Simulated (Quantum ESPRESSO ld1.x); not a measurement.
Species: U LXXXVI. Configuration: [He] 2s2 2p3.

Calculated with ld1.x of Quantum ESPRESSO 7.5: scalar-relativistic Kohn-Sham, LDA (Slater exchange, Perdew-Zunger correlation), spin-polarised, spherical densities, point nucleus; open shells are filled with parallel spins first.

Energy parts (eV):
part                     energy
total                 -412250.5
kinetic                527435.8
electron-nucleus      -952328.6
Hartree                 16083.8
exchange-correlation    -3441.5

Orbitals (lengths in bohr, moments of r in powers of bohr; r(90%) holds 90 % of the orbital's charge):
| orbital | occ. | eigenvalue (eV) | <r^2> | r(90%) |
|---|---|---|---|---|
| 1s up | 1 | -126437 | 0.0002604 | 0.0252 |
| 1s down | 1 | -126359 | 0.0002601 | 0.0252 |
| 2s up | 1 | -31071.5 | 0.003710 | 0.0870 |
| 2s down | 1 | -30947.3 | 0.003721 | 0.0872 |
| 2p up | 3 | -27497.6 | 0.003249 | 0.0840 |
| 2p down | 0 | -27357.8 | 0.003264 | 0.0842 |

The highest occupied level is 2p up at -27498 eV. Summed over all electrons, <r^2> = 0.01770 bohr^2, which gives a Langevin (diamagnetic) susceptibility term of -0.014 x 10^-6 cm^3/mol. For comparison, the ionisation energy in NIST's Atomic Spectra Database is 26590 eV (theoretical). In exact Kohn-Sham theory the highest level is minus the ionisation energy; the functional's error, spin-orbit coupling or QED terms that a run lacks, the filling of open shells and the uncertainty of a tabulated value can all part the two. The density falls to 0.001 e/bohr^3 at r = 0.24 bohr. Spin moment in Bohr magnetons: 3.

Beside tabulated values, note that scalar-relativistic runs lack spin-orbit coupling.

Time and hardware: the run behind this took 0.53 s (wall time) on one thread (processor not recorded).
